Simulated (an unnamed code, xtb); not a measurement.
One start, two levels: LaF3 (intended: SMILES [F][La]([F])[F]), positions of La1 and F4 exchanged.

```xyz
4

La     0.8619     1.5584    -0.8519
F      1.0982    -1.3678     0.8996
F     -1.9601    -0.1878    -0.0449
F     -0.0001    -0.0028    -0.0026
```
Charge 0, spin multiplicity 1.

With GFN2-xTB (xtb) the first stationary point (first-order saddle, 22i cm⁻¹; D3h) lies 6.15 eV below the start; after following the imaginary mode down by a further 0.004 eV, the intended bonds are there; point group C3v.

### Question
What does PBE0/def2-TZVP with def2 ECPs, restricted in the unnamed code give from the same start?

### Answer
The same connectivity: the first stationary point (minimum) lies 12.57 eV below the start; the intended bonds are there; point group C3v.
Bonds (Å): La1–F2 2.144, La1–F3 2.144, La1–F4 2.144; angles (°): F2–La1–F3 115.1, F2–La1–F4 115.1, F3–La1–F4 115.1. Spin–orbit coupling is left out, which matters for heavy atoms.
At both levels the atoms move far on the way to the first point (RMSD 1.4 Å), as La returns to the centre. Bonds are judged by distance (1.2 times the sum of covalent radii, 1.32 for bridging hydrogen, 1.5 where pieces are held stiffly; atoms across a flat four-ring of two O, N, S or halogen bridges, and doubly bridged s-block atoms, are not joined).
